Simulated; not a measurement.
Method: CAM-B3LYP-D3(BJ)/def2-SVP // PBE-D3(BJ)/def2-SVP. All species are isolated molecules in the gas phase. One relaxed conformer stands for a flexible species; it need not be the lowest.  In the def2 sets, heavy atoms carry core potentials.

Reference species: football cage [(HSn)11(isopropylSn)O14(OH)6]2+, five-coordinate site (charge +2, multiplicity 1).

```json
{
 "LUMO": "-6.36 eV",
 "HOMO–LUMO gap": "7.63 eV",
 "HOMO": "-13.99 eV"
}
```

Changed species: football cage [(HSn)11(methylSn)O14(OH)6]2+, five-coordinate site (Y = methyl; the reference has Y = isopropyl).

Task: What does the change do to the LUMO, HOMO–LUMO gap and HOMO?

Result: the LUMO falls by 0.06 eV, to -6.42 eV; the HOMO–LUMO gap rises by 0.64 eV, to 8.27 eV; the HOMO decreases by 0.70 eV, to -14.69 eV.
